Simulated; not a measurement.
Results of a calculation; reference values are marked as such.
Species: Cf IV. Configuration: [Rn] 5f9 (the NIST ground configuration). Level of theory: scalar-relativistic Kohn-Sham, AM05, spin-polarised, spherical densities, finite nucleus; open shells are filled with parallel spins first (spin-orbit coupling, left out, can overturn this in heavy ions); Fermi nuclear charge, rms radius 5.84 fm (estimated from 0.836 A^(1/3) + 0.57 fm) (a radial shooting solver on a logarithmic mesh with Libxc functionals).

X-ray form factor f0, the Fourier transform of the density (f0(0) = 95):

sin(theta)/lambda (1/angstrom)  f0 (electrons)
0.05                                    94.109
0.1                                     91.588
0.15                                    87.835
0.2                                     83.359
0.25                                    78.635
0.3                                     74.012
0.4                                     65.764
0.5                                     59.032
0.6                                     53.499
0.8                                     44.807
1                                       38.266
1.25                                    32.007
1.5                                     26.986
2                                       19.536

Run time: the run behind this needed 0.34 s on one thread (processor not recorded).
